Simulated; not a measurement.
Reactions of CH$_{6}$AlGaO (`[OH][GaH][CH2][AlH2]`).

Isolated molecules relaxed with PBE0-D4/def2-TZVP; ΔE leaves out vibrations. CCSD(T)/CBS is the MP2 limit (def2-TZVPP, def2-QZVPP) plus CCSD(T) − MP2 in def2-TZVPP, frozen cores. This one scheme is used for every species, atoms too. DFT in def2-TZVPP. B3LYP here is the variant with VWN-RPA as its local correlation; programs differ in this. Open shells (•) are unrestricted, without spin–orbit coupling. Spin–orbit coupling would lower the free atoms: a little for Al, C, O; clearly for Ga. def2 core potentials past Kr. Bonds to Ga, In, Se are less sure, by a few kJ/mol each and by 10 to 20 or more in all where they break to atoms, as the def2 sets lack core-valence functions. Scalar relativity is left out up to krypton. Each species was taken in one conformer, which may not be the lowest.

| reaction | r2SCAN-D4 (kJ/mol) | B3LYP-D4 (kJ/mol) | MP2/CBS(def2) (kJ/mol) | ωB97X-V (kJ/mol) |
| --- | --- | --- | --- | --- |
| `[OH][GaH][CH2][AlH2]` + H₂ → `[AlH2][CH2][GaH2]` + H₂O | 58 | 53 | 60 | 52 |
| `[OH][GaH][CH2][AlH2]` + `BO` → `BO[CH2][AlH2]` + `[OH][GaH2]` | 128 | 118 | 146 | 119 |
| `[OH][GaH][CH2][AlH2]` + `N=CO` → `O/C=N/[CH2][AlH2]` + `[OH][GaH2]` | 97 | 89 | 107 | 90 |
| `[OH][GaH][CH2][AlH2]` + CH₃OH → `C[O][GaH][OH]` + `[CH3][AlH2]` | -49 | -50 | -42 | -50 |
| `[OH][GaH][CH2][AlH2]` + `C=N` → `C=N[CH2][GaH][OH]` + `[AlH3]` | 81 | 74 | 87 | 77 |
| `[OH][GaH][CH2][AlH2]` + H₂Se → `[OH][GaH][SeH]` + `[CH3][AlH2]` | -96 | -96 | -91 | -93 |
| `[OH][GaH][CH2][AlH2]` + `[NH2][InH2]` → `[OH][GaH][NH][InH2]` + `[CH3][AlH2]` | -39 | -41 | -45 | -41 |
| `[OH][GaH][CH2][AlH2]` + NH₃ → `N[CH2][GaH][OH]` + `[AlH3]` | 134 | 124 | 143 | 124 |
| `[OH][GaH][CH2][AlH2]` → Al• + C• + Ga• + 6 H• + O• | 3115 | 3079 | 3161 | 3116 |
| `[OH][GaH][CH2][AlH2]` + NH₃ → `[NH2][GaH][OH]` + `[CH3][AlH2]` | -26 | -28 | -25 | -30 |

Task: Give the CCSD(T)/CBS values in the same order. (An estimate is asked.)

Result: The calculation gave: 53, 136, 104, -42, 86, -89, -43, 136, 3125, -25 kJ/mol.

Largest T1 diagnostic: 0.018, for Al•.

Wall-clock times of runs on species here (2 to 11 atoms): PBE0-D4/def2-TZVPP single point (22 runs), 0.05 to 5 s each on 2 to 4 threads; wB97X-V/def2-TZVPP single point (22 runs), 0.15 to 13 s each on 2 to 4 threads; PBE0-D4/def2-TZVP relaxation (22 runs), 0.15 to 98 s each on 2 to 4 threads, plus one NVIDIA H100 GPU for one of the runs; PBE0-D4/def2-TZVP vibrational analysis (18 runs), 0.15 s to 3 min each on 2 to 4 threads, plus one NVIDIA H100 GPU for one of the runs. They ran on various AMD EPYC, Arm Neoverse and Intel Xeon processors (where recorded). Some hosts and some GPUs were shared, and the program was a development build.
